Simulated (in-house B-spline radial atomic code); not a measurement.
The outermost shell (largest non-relativistic mean radius) with and without relativity; Dirac values are averaged over j. Computed with a radial B-spline atomic code at the basis-set limit: non-relativistic Hartree-Fock and Dirac-Hartree-Fock, averages of the configuration (point nuclei without relativity, finite nuclei with it).

```
ion           configuration  outermost shell  radius non-relativistic (bohr)  radius Dirac (bohr)  radius change (%)  level non-relativistic (eV)  level Dirac (eV)  spin-orbit splitting (eV)
 F+            [He] 2s2 2p4               2p                          0.9736              0.97343          -0.017422                      -38.704           -38.693                   0.076582
Mn+            [Ar] 3d5 4s1               4s                          2.9746               2.9465           -0.94776                      -14.332           -14.482                          -
Ru+                [Kr] 4d7               4d                          1.6015               1.6186             1.0722                      -18.130           -17.804                    0.35495
Gd+        [Xe] 4f7 5d1 6s1               6s                          4.0893               3.8588            -5.6362                      -10.500            -11.19                          -
Bi+  [Xe] 4f14 5d10 6s2 6p2               6p                          2.9073               2.8111            -3.3081                      -14.879           -15.128                     2.3384
Cm+            [Rn] 5f7 7s2               7s                          4.1744               3.6475            -12.622                      -10.486           -12.093                          -
```

Run times: 12 timed runs behind this took 0.04 to 2.5 s of wall time each (median 0.46 s), on one thread (processor not recorded).
